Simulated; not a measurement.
Ds, 110 electrons, occupied as [Rn] 5f14 6d9 7s1 (a chosen configuration; the ground configuration is not known). All-electron calculation, scalar-relativistic Kohn-Sham, OLYP, spin-polarised, spherical densities, point nucleus; open shells are filled with parallel spins first (spin-orbit coupling, left out, can overturn this in heavy ions). Program: a radial shooting solver on a logarithmic mesh with Libxc functionals.

Radial electron density D(r) = 4 pi r^2 rho(r):

```
   r/bohr * D(r) (the largest magnitude, 229, reaches the edge; | marks zero)
0.0005377 |       *
 0.000626 |         *
0.0007346 |          *
0.0008552 |            *
 0.001004 |              *
 0.001178 |                 *
 0.001371 |                   *
 0.001609 |                      *
 0.001873 |                         *
 0.002198 |                            *
 0.002559 |                               *
 0.003003 |                                  *
 0.003524 |                                     *
 0.004102 |                                       *
 0.004814 |                                        *
 0.005604 |                                        *
 0.006577 |                                        *
 0.007718 |                                      *
 0.008985 |                                    *
  0.01054 |                                  *
  0.01227 |                                  *
   0.0144 |                                  *
   0.0169 |                                     *
  0.01968 |                                          *
  0.02309 |                                               *
  0.02688 |                                                    *
  0.03155 |                                                      *
  0.03673 |                                                     *
   0.0431 |                                                *
  0.05058 |                                            *
  0.05888 |                                           *
   0.0691 |                                              *
  0.08044 |                                                   *
   0.0944 |                                                      *
   0.1108 |                                                 *
    0.129 |                                          *
   0.1513 |                                    *
   0.1762 |                                     *
   0.2068 |                                         *
   0.2407 |                                        *
   0.2825 |                                *
   0.3315 |                     *
   0.3859 |                *
   0.4528 |                *
   0.5272 |                *
   0.6186 |              *
    0.726 |           *
   0.8452 |        *
   0.9918 |     *
    1.155 |    *
    1.355 |   *
     1.59 |  *
    1.851 | *
    2.172 |*
    2.529 |*
    2.968 *
    3.455 *
    4.054 *
    4.758 *
    5.539 *
      6.5 *
    7.567 *
     8.88 *
```

D(r) has 5 maxima, at r = 0.00543, 0.0318, 0.0929, 0.219, 0.507 bohr, and minima at 0.0126, 0.0566, 0.159, 0.421 bohr, inside which lie 1.78, 10.49, 30.29, 62.95 electrons.

The calculation behind this took 0.58 s on one thread (processor not recorded).
